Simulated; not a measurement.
Input (PBE/def2-TZVP):

Input:
```yaml
crystal:
  periodic: [false, false, false]
  atoms:
    - {symbol: Ge, position_ang: [0.45971327, -0.54685647, 0.74244815]}
    - {symbol: O, position_ang: [2.01997716, -0.93290290, 0.28985494]}
    - {symbol: Br, position_ang: [-0.88201833, 0.71321801, -0.74506229]}
basis:
  gaussian:
    orbitals: def2-TZVP
hamiltonian:
  xc: {name: PBE}
magnetization: {spin_polarized: true, initial_magnetization: 1}
relax: {f_tol: 0.003, max_steps: 100}
```

Output:

```
Functional definition: PBE
integrals: 0.05 GiB planned
885 factors; their error is unknown
mean field: 0.43 GiB planned
mean field evaluation 1: about -128579.0238 eV, gradient 5.8e1 eV
mean field evaluation 2: about -128375.5050 eV, gradient 1.5e2 eV
mean field evaluation 4: about -128584.3232 eV, gradient 3.9e1 eV
mean field evaluation 8: about -128591.5962 eV, gradient 1.4e0 eV
mean field evaluation 16: about -128591.5730 eV, gradient 1.5e-3 eV
mean field evaluation 32: about -128589.9342 eV, gradient 7.0e-1 eV
mean field -128591.57296404 eV, -4725.6531439299 hartree, gradient 1.1e-5 eV, S^2 0.753362; 4 other end points of the search recorded, 0 dependent functions left out
the calculation of the forces begins
reference -128591.57299259 eV, -4725.6531449790 hartree; 38, 37 occupied and 89, 90 virtual orbitals, 885 factors
relax step   1: F+E_penalty+E_count = -128591.57296404 eV  Δ(F+E_penalty+E_count) = +0.000e0 eV  max|allowed force component| = 1.995e-1 eV/Å  Δτ_max = 0.0000 Å  (169 SCF iters, accepted)
these checks for a lower state are left out or cut short: starts, cluster_reference, orbital_swaps, neighbouring_geometries, increment
integrals: 0.05 GiB planned
885 factors; their error is unknown
mean field: 0.43 GiB planned
mean field -128591.57520640 eV, -4725.6532263348 hartree, gradient 2.7e-5 eV, S^2 0.753220; 0 other end points of the search recorded, 0 dependent functions left out
the calculation of the forces begins
reference -128591.57523513 eV, -4725.6532273908 hartree; 38, 37 occupied and 89, 90 virtual orbitals, 885 factors
relax step   2: F+E_penalty+E_count = -128591.57520640 eV  Δ(F+E_penalty+E_count) = -2.242e-3 eV  max|allowed force component| = 1.635e-1 eV/Å  Δτ_max = 0.0658 Å  (36 SCF iters, accepted)
these checks for a lower state are left out or cut short: starts, cluster_reference, orbital_swaps, neighbouring_geometries, increment
integrals: 0.05 GiB planned
885 factors; their error is unknown
mean field: 0.43 GiB planned
mean field evaluation 64: about -128591.6056 eV, gradient 1.7e0 eV
mean field -128591.57754822 eV, -4725.6533123952 hartree, gradient 2.4e-5 eV, S^2 0.753269; 0 other end points of the search recorded, 0 dependent functions left out
the calculation of the forces begins
reference -128591.57757687 eV, -4725.6533134482 hartree; 38, 37 occupied and 89, 90 virtual orbitals, 885 factors
relax step   3: F+E_penalty+E_count = -128591.57754822 eV  Δ(F+E_penalty+E_count) = -2.342e-3 eV  max|allowed force component| = 1.816e-2 eV/Å  Δτ_max = 0.0259 Å  (37 SCF iters, accepted)
these checks for a lower state are left out or cut short: starts, cluster_reference, orbital_swaps, neighbouring_geometries, increment
integrals: 0.05 GiB planned
885 factors; their error is unknown
mean field: 0.43 GiB planned
mean field -128591.57755374 eV, -4725.6533125979 hartree, gradient 1.3e-5 eV, S^2 0.753271; 0 other end points of the search recorded, 0 dependent functions left out
the calculation of the forces begins
reference -128591.57758239 eV, -4725.6533136509 hartree; 38, 37 occupied and 89, 90 virtual orbitals, 885 factors
relax step   4: F+E_penalty+E_count = -128591.57755374 eV  Δ(F+E_penalty+E_count) = -5.517e-6 eV  max|allowed force component| = 1.059e-2 eV/Å  Δτ_max = 0.0010 Å  (30 SCF iters, accepted)
these checks for a lower state are left out or cut short: starts, cluster_reference, orbital_swaps, neighbouring_geometries, increment
integrals: 0.05 GiB planned
885 factors; their error is unknown
mean field: 0.43 GiB planned
mean field -128591.57755514 eV, -4725.6533126497 hartree, gradient 7.1e-5 eV, S^2 0.753266; 0 other end points of the search recorded, 0 dependent functions left out
the calculation of the forces begins
reference -128591.57758380 eV, -4725.6533137027 hartree; 38, 37 occupied and 89, 90 virtual orbitals, 885 factors
relax step   5: F+E_penalty+E_count = -128591.57755514 eV  Δ(F+E_penalty+E_count) = -1.409e-6 eV  max|allowed force component| = 7.034e-3 eV/Å  Δτ_max = 0.0006 Å  (25 SCF iters, accepted)
these checks for a lower state are left out or cut short: starts, cluster_reference, orbital_swaps, neighbouring_geometries, increment
integrals: 0.05 GiB planned
885 factors; their error is unknown
mean field: 0.43 GiB planned
mean field -128591.57755511 eV, -4725.6533126485 hartree, gradient 3.9e-5 eV, S^2 0.753270; 0 other end points of the search recorded, 0 dependent functions left out
the calculation of the forces begins
reference -128591.57758377 eV, -4725.6533137015 hartree; 38, 37 occupied and 89, 90 virtual orbitals, 885 factors
relax step   6: F+E_penalty+E_count = -128591.57755511 eV  Δ(F+E_penalty+E_count) = +3.412e-8 eV  max|allowed force component| = 2.819e-3 eV/Å  Δτ_max = 0.0004 Å  (24 SCF iters, rejected (line search))
these checks for a lower state are left out or cut short: starts, cluster_reference, orbital_swaps, neighbouring_geometries, increment
integrals: 0.05 GiB planned
885 factors; their error is unknown
mean field: 0.43 GiB planned
mean field -128591.57755618 eV, -4725.6533126879 hartree, gradient 2.6e-5 eV, S^2 0.753268; 0 other end points of the search recorded, 0 dependent functions left out
the calculation of the forces begins
reference -128591.57758484 eV, -4725.6533137410 hartree; 38, 37 occupied and 89, 90 virtual orbitals, 885 factors
relax step   7: F+E_penalty+E_count = -128591.57755618 eV  Δ(F+E_penalty+E_count) = -1.041e-6 eV  max|allowed force component| = 4.361e-4 eV/Å  Δτ_max = 0.0002 Å  (25 SCF iters, accepted)
integrals: 0.05 GiB planned
885 factors; their error is unknown
mean field: 0.43 GiB planned
mean field evaluation 96: about -128579.0671 eV, gradient 5.8e1 eV
mean field evaluation 128: about -128589.3334 eV, gradient 9.9e0 eV
mean field -128591.57755618 eV, -4725.6533126879 hartree, gradient 2.6e-5 eV, S^2 0.753268; 5 other end points of the search recorded, 0 dependent functions left out
the calculation of the forces begins
reference -128591.57758484 eV, -4725.6533137410 hartree; 38, 37 occupied and 89, 90 virtual orbitals, 885 factors
Total energy: -128591.57758484 eV, -4725.6533137410 hartree
Atom 0 at     0.469475    -0.536051     0.712882 Å, force    -0.000289    -0.000103     0.000436 eV/Å
Atom 1 at     2.040288    -0.953864     0.316186 Å, force     0.000259     0.000024    -0.000253 eV/Å
Atom 2 at    -0.912091     0.723373    -0.741827 Å, force     0.000030     0.000079    -0.000183 eV/Å
Dipole moment:    -0.432924     0.060377     0.220090 e Å
```

It need not be the lowest isomer of its formula.
